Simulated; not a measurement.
Trial structure: SiF3(CH3), start shape: seesaw, trans F/F.

```xyz
8

Si     0.3360    -0.9604     0.0000
F      0.3360    -0.9604     1.7473
F      0.3360    -0.9604    -1.7473
F      2.0834    -0.9604     0.0000
C     -0.6364     0.7240     0.0000
H     -0.8184     1.0391    -1.0275
H     -1.5890     0.5942     0.5137
H     -0.0477     1.4840     0.5137
```
Charge 0, spin multiplicity 1.

Method: PBE0/def2-TZVP, restricted.

After 12 energy evaluations the energy has fallen by 88.3 kcal/mol and the intended bonds are there, in a shape that is tetrahedral. The end point (C3v): minimum.

Final geometry:
Bond lengths (Å): Si1–F2 1.579, Si1–F3 1.579, Si1–F4 1.579, Si1–C5 1.828, C5–H6 1.092, C5–H7 1.092, C5–H8 1.092; angles (°): F2–Si1–F3 107.1, F2–Si1–F4 107.1, F2–Si1–C5 111.8, F3–Si1–F4 107.1, F3–Si1–C5 111.8, F4–Si1–C5 111.8, Si1–C5–H6 110.5, Si1–C5–H7 110.5, Si1–C5–H8 110.5, H6–C5–H7 108.4, H6–C5–H8 108.4, H7–C5–H8 108.4.

Bonds are judged by distance (1.2 times the sum of covalent radii, 1.32 for bridging hydrogen, 1.5 where pieces are held stiffly; atoms across a flat four-ring of two O, N, S or halogen bridges, and doubly bridged s-block atoms, are not joined).
